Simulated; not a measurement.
Basis sets compared for BMe2(NH2) (C2H8BN). Total charge 0; singlet. Geometry PBE0-D4/def2-SVP. The program on 2 threads of Arm Neoverse V2 on a shared host; times are rough, and most runs start from earlier orbitals.

```tsv
atom	x (Å)	y (Å)	z (Å)
B1	-0.025	-0.162	-0.106
C2	-0.344	-0.180	1.445
C3	0.506	1.158	-0.801
N4	-0.217	-1.320	-0.869
H5	-0.677	-1.158	1.828
H6	-1.130	0.559	1.681
H7	0.541	0.128	2.027
H8	0.677	1.064	-1.885
H9	1.455	1.479	-0.337
H10	-0.202	1.990	-0.641
H11	-0.548	-2.193	-0.479
H12	-0.035	-1.365	-1.863
```

Binding counts from free atoms (B doublet, C triplet, N quartet, H doublet) in the same basis, without a counterpoise term.

```tsv
level	functions	energy (Eh)	HOMO (eV)	LUMO (eV)	binding per atom (eV)	wall time
HF/STO-3G	28	-157.6514	-9.73	9.32	3.75	0.1 s
PBE-D4/def2-SVP	96	-160.3512	-6.47	0.45	4.11	0.95 s
PBE0-D4/def2-SVP	96	-160.3845	-7.91	1.47	4.06	1 s
```

**Question.** Estimate the rows for HF/def2-TZVP, PBE-D4/def2-TZVP (with forces), PBE0-D4/def2-TZVP.

**Answer.** 
| level | functions | energy (Eh) | HOMO (eV) | LUMO (eV) | binding per atom (eV) | wall time |
| --- | --- | --- | --- | --- | --- | --- |
| HF/def2-TZVP | 172 | -159.6535 | -11.45 | 3.08 | 3.03 | 0.75 s |
| PBE-D4/def2-TZVP (with forces) | 172 | -160.5313 | -6.69 | 0.06 | 4.08 | 2 s |
| PBE0-D4/def2-TZVP | 172 | -160.5593 | -8.07 | 0.82 | 4.03 | 1.9 s |
